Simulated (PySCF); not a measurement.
CH6BeOSi (SMILES [CH3][Be][O][SiH3]), singlet, geometry from GFN2-xTB (such geometries of metal compounds can be far from the true shape).

Here is a job for PySCF.
```python
from pyscf import gto, scf, dft
from pyscf.prop import polarizability

mol = gto.M(
    atom='''
Be   -0.69858411    0.52374108    0.87465819
C    -1.67494864    1.25573915    2.09710976
H    -1.98124201    0.56974348    2.88401200
H    -2.60356862    1.68053276    1.72182834
H    -1.18505414    2.07549526    2.61828548
O     0.09573398   -0.07177349   -0.11986317
Si    1.00766192   -0.75546228   -1.26163728
H     0.10390917   -1.51607488   -2.12606836
H     1.96735790   -1.62130614   -0.57473139
H     1.66948728    0.33287014   -1.98279009
''',
    basis='6-31g',
    verbose=4,
)

mf = dft.RKS(mol)
mf.xc = 'b3lyp'
mf.kernel()
alpha = mf.Polarizability().polarizability()[2, 2]
print('alpha_zz =', alpha)
```

Q: Estimate the nuclear repulsion energy that B3LYP/6-31G, polarisability run with PySCF returns for this input.

A: 128.6832 Eh

Q: Estimate the Mulliken (on the basis functions themselves) charges in atom order that B3LYP/6-31G, polarisability returns for this input.

A: Be1 0.59, C2 -0.64, H3 0.14, H4 0.14, H5 0.14, O6 -0.83, Si7 0.85, H8 -0.13, H9 -0.13, H10 -0.13

Q: Give the HOMO energy at the level B3LYP/6-31G, polarisability.

A: -7.98 eV

Q: What is the computed dipole moment (B3LYP/6-31G, polarisability)?

A: 0.74 D

Q: What HOMO-LUMO gap does B3LYP/6-31G, polarisability give?

A: 8.27 eV

Q: What polarisability along z does B3LYP/6-31G, polarisability give?

A: 47.4 bohr³
